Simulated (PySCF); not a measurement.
**Checking a proposed structure**

A compound C$_{6}$H$_{6}$F$_{2}$O gives the data below (simulated from a calculation) and was assigned the structure `CC1=C(F)OC(F)=CC1`.

¹³C{¹H} NMR (computed): δ 173.4 (C), 135.9 (CH), 132.0 (CH2), 83.6 (CH), 31.1 (C), 27.3 (CH2).

¹H NMR (400 MHz, computed): δ 6.12 (m, 1H), 6.10 (m, 1H), 6.06 (m, 1H), 4.85 (m, 1H), 1.98 (m, 1H), 1.30 (m, 1H).

[PySCF: PBE0/pcSseg-1 with gauge-including orbitals; coordinates at the GFN2-xTB level; non-relativistic; no solvent; one conformer]

Shifts are taken against calculated references (same method and geometry level): ¹H (31.72 ppm), ¹³C (186.93 ppm) against TMS.

(1) Compare with the shifts computed for the proposed structure, pairing carbons in order of shift.

(2) Which isomer fits?

Answers

(1) Structure with atom numbers: `[CH3:1][C:2]1=[C:3]([F:4])[O:5][C:6]([F:7])=[CH:8][CH2:9]1` (H(Xn): hydrogen on atom n).

```
atom  computed for proposal  given list  difference
  C6                  165.4       173.4        -8.0
  C3                  160.4       135.9       +24.5
  C2                   87.9       132.0       -44.1
  C8                   78.4        83.6        -5.2
  C9                   31.1        31.1        +0.0
  C1                   15.3        27.3       -12.0
```

The rms difference is 21.5 ppm and the largest -44.1 ppm at C2 (β carbon of an enol-ether or enamine type C=C). The carbon types in order of shift don't match either: C, C, C, CH, CH2, CH3 for the proposal against C, CH, CH2, CH, C, CH2 in the data. The proposal doesn't fit.

(2) SMILES C=C[C@@]1(C(=O)F)C[C@H]1F.

- Carbon types of the structure: 2 × C, 2 × CH, 2 × CH2, which accounts for all hydrogens.
- δC 173.4: carbonyl carbon.
- δC 135.9: alkene CH; an sp2 carbon of a C=C bond.
- δC 132.0: terminal =CH2 carbon; as expected for a trigonal carbon in a double bond.
- δC 83.6, 31.1, 27.3: three-membered-ring carbon.

Other isomers checked: C=C1C=C(OC(F)F)C1 (rms 33.5 ppm); C/C(=C\CF)C(F)=C=O (rms 48.9 ppm).

The data come from this structure; uniqueness wasn't tested.

Splittings by ¹⁹F in the carbon and heteronuclear signals aren't shown, as no couplings were computed. Shifts are as computed. Against solution values, carbons near 30 ppm lie about +3 ppm off and those near 130 ppm about +5 ppm. Of 1211 compounds with measured shifts, 218 miss one by over three times the rms of a fit or turn the order of signals round; such compounds aren't used in these exercises. No couplings were computed; multiplicities are counted from neighbouring protons, with m where these are inequivalent, close in shift, in a saturated or five-membered ring or joined by F or P, and br s for small geminal =CH2 splittings.

Time and hardware: 4 timed runs behind this (PBE0/pcSseg-1 NMR shielding; inputs of 15 atoms) needed 25 to 44 s of wall time each, on one thread of various Arm Neoverse processors. The hosts were shared with other jobs.
